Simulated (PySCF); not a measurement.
Geometry:
```tsv
atom	x (Å)	y (Å)	z (Å)
C1	-2.819	-0.121	0.620
C2	-2.056	-1.276	-0.056
C3	-1.069	-0.561	-0.965
O4	-0.760	0.643	-0.263
Ga5	0.898	0.627	1.104
C6	2.184	-0.389	0.013
C7	2.515	0.066	-1.394
C8	3.531	0.218	-0.313
C9	-1.991	1.126	0.276
H10	-3.844	-0.023	0.237
H11	-2.882	-0.272	1.706
H12	-2.712	-1.961	-0.611
H13	-1.508	-1.864	0.694
H14	-0.125	-1.091	-1.147
H15	-1.521	-0.291	-1.936
H16	1.089	2.195	1.172
H17	0.133	-0.099	2.291
H18	2.211	-1.477	0.153
H19	2.693	-0.697	-2.158
H20	2.027	0.968	-1.780
H21	4.403	-0.441	-0.334
H22	3.751	1.227	0.053
H23	-2.483	1.747	-0.491
H24	-1.748	1.762	1.138
```

Geometry: PBE0-D3(BJ)/def2-SVP; GIAO absolute shieldings from PySCF 2.14, gas phase, non-relativistic, averaged over equivalent atoms.

At PBE0/pcSseg-1 (252 basis functions, 54 s wall time on 1 thread of an Arm Neoverse V2, shared host):
```json
{"atoms": "C3/C9", "σ (ppm)": "113.4"}
{"atoms": "C1/C2", "σ (ppm)": "159.2"}
{"atoms": "C7/C8", "σ (ppm)": "180.7"}
{"atoms": "C6", "σ (ppm)": "188.2"}
{"atoms": "O4", "σ (ppm)": "270.2"}
{"atoms": "Ga5", "σ (ppm)": "1381.5"}
{"atoms": "H16/H17", "σ (ppm)": "26.85"}
{"atoms": "H14/H15/H23/H24", "σ (ppm)": "27.42"}
{"atoms": "H10/H11/H12/H13", "σ (ppm)": "29.40"}
{"atoms": "H19/H21", "σ (ppm)": "30.67"}
{"atoms": "H20/H22", "σ (ppm)": "30.89"}
{"atoms": "H18", "σ (ppm)": "31.85"}
```

Estimate the result of repeating the calculation with wB97X-D/pcSseg-1.

Answers


```json
{"atoms": "C3/C9", "σ at wB97X-D/pcSseg-1": "113.7", "change": "+0.3"}
{"atoms": "C1/C2", "σ at wB97X-D/pcSseg-1": "159.4", "change": "+0.2"}
{"atoms": "C7/C8", "σ at wB97X-D/pcSseg-1": "180.9", "change": "+0.2"}
{"atoms": "C6", "σ at wB97X-D/pcSseg-1": "189.3", "change": "+1.1"}
{"atoms": "O4", "σ at wB97X-D/pcSseg-1": "275.9", "change": "+5.7"}
{"atoms": "Ga5", "σ at wB97X-D/pcSseg-1": "1377.9", "change": "-3.6"}
{"atoms": "H16/H17", "σ at wB97X-D/pcSseg-1": "27.01", "change": "+0.16"}
{"atoms": "H14/H15/H23/H24", "σ at wB97X-D/pcSseg-1": "27.56", "change": "+0.14"}
{"atoms": "H10/H11/H12/H13", "σ at wB97X-D/pcSseg-1": "29.53", "change": "+0.13"}
{"atoms": "H19/H21", "σ at wB97X-D/pcSseg-1": "30.80", "change": "+0.13"}
{"atoms": "H20/H22", "σ at wB97X-D/pcSseg-1": "31.02", "change": "+0.13"}
{"atoms": "H18", "σ at wB97X-D/pcSseg-1": "32.02", "change": "+0.17"}
```

The largest change is at O4 (donor oxygen of a Lewis adduct). Cost: 252 basis functions, 75 s wall time on 1 thread of an Arm Neoverse V2, shared host. The order of the carbon signals is the same at both levels.

Relativistic effects, spin–orbit coupling among them, are left out; they matter for Ga and for the light atoms bonded to it.
